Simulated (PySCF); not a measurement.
# Ionisation energy of Ac(85+) by level of theory

Ac(85+) [He] 2s2 → Ac(86+) [He] 2s1 [2s1/2^1, M_J = 1/2], as a difference of total energies. Computed with PySCF 2.14 in an even-tempered Gaussian basis (16 s from 84 bohr⁻², ratio 2.4; 13 p from 110 bohr⁻², ratio 2.4; 5 d from 340 bohr⁻², ratio 2.6; 4 f from 510 bohr⁻², ratio 2.6), with the two-component X2C-1e Hamiltonian. Correlated levels: nothing frozen; the 22 highest virtual spinors dropped. "Screened" scales the spin-orbit matrix elements by Boettger's factors to mimic the two-electron term; Breit and QED terms are absent.

| method | ionisation energy (eV) |
| --- | --- |
| GMP2 (spin-free) | 29911.8 |
| GHF (screened spin-orbit) | 29907.9 |
| GMP2 (screened spin-orbit) | 29914.7 |

Problem. How much does correlation contribute at GMP2 (screened spin-orbit)?

Solution. 29914.7 − (29907.9) = 6.8 eV, measured against GHF (screened spin-orbit).

For this ion Breit and QED terms and the two-electron picture change, all absent here, outweigh the correlation shift from GHF to GMP2.

For comparison: 29850 ± 220 eV (theoretical estimate listed by NIST; NIST Atomic Spectra Database, ionization energies).
